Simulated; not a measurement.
Reaction (silylene loss): `C[O][Sb]([F])[SiH3]` → `C[O][SbH][F]` + `[SiH2]`

Isolated molecules relaxed with PBE0-D4/def2-TZVP; ΔE leaves out vibrations. CBS: MP2 limit from def2 TZ/QZ plus the TZ coupled-cluster correction, frozen cores. This one scheme is used for every species. Functionals use def2-TZVPP. B3LYP here is the variant with VWN-RPA as its local correlation; programs differ in this. def2 core potentials past Kr. For Sb outer-core shells are correlated without core-valence functions, which leaves a few kJ/mol of doubt a bond. One conformer a species, not always the lowest.

```json
{"level": "PBE-D4", "ΔE (kJ/mol)": "265.8", "difference from CCSD(T)/CBS": "12.0"}
{"level": "revPBE-D4", "ΔE (kJ/mol)": "258.4", "difference from CCSD(T)/CBS": "4.6"}
{"level": "BHLYP-D4", "ΔE (kJ/mol)": "256.6", "difference from CCSD(T)/CBS": "2.8"}
{"level": "r2SCAN", "ΔE (kJ/mol)": "272.6", "difference from CCSD(T)/CBS": "18.8"}
{"level": "B3LYP", "ΔE (kJ/mol)": "238.3", "difference from CCSD(T)/CBS": "-15.5"}
{"level": "CCSD/def2-SVP", "ΔE (kJ/mol)": "228.5", "difference from CCSD(T)/CBS": "-25.3"}
{"level": "MP2/def2-TZVPP", "ΔE (kJ/mol)": "261.1", "difference from CCSD(T)/CBS": "7.3"}
{"level": "SCS-MP2/def2-TZVPP", "ΔE (kJ/mol)": "247.1", "difference from CCSD(T)/CBS": "-6.7"}
{"level": "CCSD/def2-TZVPP", "ΔE (kJ/mol)": "235.5", "difference from CCSD(T)/CBS": "-18.3"}
{"level": "CCSD(T)/def2-TZVPP", "ΔE (kJ/mol)": "241.4", "difference from CCSD(T)/CBS": "-12.4"}
{"level": "CCSD(T)/CBS", "ΔE (kJ/mol)": "253.8", "difference from CCSD(T)/CBS": "0"}
```

Largest T1 diagnostic among the species: 0.015.

At CCSD(T), def2-SVP lies −20.8 kJ/mol from the extrapolated value and def2-TZVPP −12.4 kJ/mol. From BLYP to BHLYP (50 % exact exchange), in def2-TZVPP and without D4, ΔE moves by +14.6 kJ/mol.

CCSD(T)/CBS has its own doubt, a few kJ/mol and more with outer-core shells, so smaller differences from it don't rank the levels.

Wall times of runs on species here (3 to 11 atoms): revPBE-D4/def2-TZVPP single point (3 runs), 0.2 to 2 s each; PBE-D4/def2-TZVPP single point (3 runs), 0.3 to 2.6 s each; BHLYP-D4/def2-TZVPP single point (3 runs), 0.3 to 2.7 s each; CCSD(T)/def2-SVP single point (3 runs), 0.15 to 7 s each; PBE0-D4/def2-TZVP vibrational analysis (3 runs), 0.9 s to 3 min each; CCSD(T)/def2-TZVPP single point (3 runs), 0.35 s to 3.5 min each. They ran on 2 to 4 threads of Intel Xeon Platinum 8488C (where recorded). Some hosts were shared, and the program was a development build.
